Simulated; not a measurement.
Reactions of C₂H₉AlOSi, SMILES `CO[SiH2][AlH][CH3]`.

Calculated with an electronic-structure code (gas phase, PBE0-D4/def2-TZVP geometries, no zero-point term in ΔE). CCSD(T)/CBS is the MP2 limit (def2-TZVPP, def2-QZVPP) plus CCSD(T) − MP2 in def2-TZVPP, frozen cores. This one scheme is used for every species. DFT in def2-TZVPP. Elements past krypton have def2 core potentials. For Sc, Sn, Te outer-core shells are correlated without core-valence functions, which leaves a few kJ/mol of doubt a bond. Scalar relativity is left out up to krypton. Each species was taken in one conformer, which may not be the lowest.

```json
{"reaction": "`CO[SiH2][AlH][CH3]` + `[OH][Sc]([F])[F]` → `C[O][Sc]([F])[F]` + `CO[SiH2][AlH2]`", "PBE-D4 (eV)": "0.92", "HF/CBS(def2) (eV)": "0.72", "r2SCAN-D4 (eV)": "0.95"}
{"reaction": "`CO[SiH2][AlH][CH3]` + `[SnH4]` → `[CH3][AlH][SiH2][SnH3]` + CH₃OH", "PBE-D4 (eV)": "0.22", "HF/CBS(def2) (eV)": "0.57", "r2SCAN-D4 (eV)": "0.35"}
{"reaction": "`CO[SiH2][AlH][CH3]` + CH₃OH → `CO[SiH2]OC` + `[CH3][AlH2]`", "PBE-D4 (eV)": "-1.01", "HF/CBS(def2) (eV)": "-1.51", "r2SCAN-D4 (eV)": "-1.22"}
{"reaction": "`CO[SiH2][AlH][CH3]` + H₂Te → `[CH3][AlH][TeH]` + `CO[SiH3]`", "PBE-D4 (eV)": "-1.27", "HF/CBS(def2) (eV)": "-1.56", "r2SCAN-D4 (eV)": "-1.41"}
```

Give the CCSD(T)/CBS values in the same order. (An estimate is asked.)

The calculation gave: 0.95, 0.30, -1.26, -1.46 eV.

Largest T1 diagnostic: 0.017, for `[OH][Sc]([F])[F]`.

Wall-clock times of runs on species here (3 to 14 atoms): PBE-D4/def2-TZVPP single point (12 runs), 0.3 to 4 s each; PBE0-D4/def2-TZVP vibrational analysis (10 runs), 1.5 s to 3.5 min each. They ran on 2 to 4 threads of various AMD EPYC, Arm Neoverse and Intel Xeon processors (where recorded). Some hosts were shared, so the times are rough. The program was a development build.
